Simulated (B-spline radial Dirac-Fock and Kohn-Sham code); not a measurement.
How the binding energies of No⁺ add up

System: No⁺ in the configuration [Rn] 5f13 7s2 (an excited configuration); nuclear rms radius 5.8989 fm (A = 259).

These are calculated numbers from a B-spline atomic structure program; the model is ΔSCF Dirac-Fock with Breit, self-energy and vacuum polarisation, finite nucleus, configuration average. Correlation and solid-state effects are left out. Energies are counted from the vacuum level. Subshells whose hole state is unreliable or did not converge are left out.

All terms are in eV, carry their sign (relaxation lowers the binding energy) and add up to the binding energy; ⟨r⟩ is the mean radius of the orbital in the initial state.

```tsv
subshell	−ε (Koopmans)	relaxation	Breit	self-energy	vacuum polarisation	binding energy	⟨r⟩ (bohr)
K (1s)	150403.2	-118.13	-693.40	-527.33	155.25	149219.6	0.012
L1 (2s)	29479.9	-71.62	-91.22	-93.10	27.00	29251.0	0.048
L2 (2p1/2)	28514.9	-78.36	-151.46	-13.65	4.68	28276.1	0.038
L3 (2p3/2)	22022.9	-69.78	-73.28	-8.67	-0.75	21870.4	0.050
M1 (3s)	7781.3	-42.46	-18.92	-21.86	6.43	7704.5	0.125
M2 (3p1/2)	7337.7	-44.40	-31.68	-3.81	1.24	7259.0	0.117
M3 (3p3/2)	5788.9	-39.64	-14.33	-2.42	-0.24	5732.3	0.138
M4 (3d3/2)	5107.1	-43.81	-13.44	1.24	-0.27	5050.8	0.118
M5 (3d5/2)	4816.2	-42.35	-8.94	0.53	-0.25	4765.2	0.124
N1 (4s)	2154.4	-22.01	-4.65	-6.04	1.79	2123.5	0.270
N2 (4p1/2)	1946.2	-22.34	-7.90	-0.94	0.33	1915.4	0.267
N3 (4p3/2)	1517.4	-19.80	-3.03	-0.58	-0.09	1493.9	0.305
N4 (4d3/2)	1191.5	-20.33	-2.47	0.39	-0.09	1169.0	0.298
N5 (4d5/2)	1115.9	-19.63	-1.34	0.21	-0.08	1095.0	0.309
O1 (5s)	526.7	-10.33	-1.14	-1.61	0.48	514.1	0.550
O2 (5p1/2)	437.8	-10.01	-1.88	-0.20	0.08	425.8	0.566
O3 (5p3/2)	326.0	-8.38	-0.59	-0.10	-0.03	316.9	0.645
O4 (5d3/2)	194.2	-7.46	-0.36	0.13	-0.03	186.5	0.704
O5 (5d5/2)	177.2	-6.99	-0.11	0.08	-0.03	170.2	0.732
O6,7 (5f)	27.90	-4.47	0.13	0.08	-0.02	23.62	1.016
P1 (6s)	89.33	-2.59	-0.21	-0.32	0.09	86.31	1.211
P2 (6p1/2)	59.56	-2.33	-0.30	-0.01	0.01	56.92	1.331
P3 (6p3/2)	40.17	-1.54	-0.06	0.01	-0.01	38.57	1.603
Q1 (7s)	13.12	-0.17	-0.01	-0.03	0.01	12.92	3.368
```

For the deepest level, K (1s), the Breit terms make up -0.465 % of the binding energy, QED -0.249 % and orbital relaxation -0.079 %.

Spin-orbit splittings: 2p 6405.7 eV, 3p 1526.8 eV, 3d 285.6 eV, 4p 421.5 eV, 4d 73.98 eV, 5p 108.9 eV, 5d 16.29 eV.
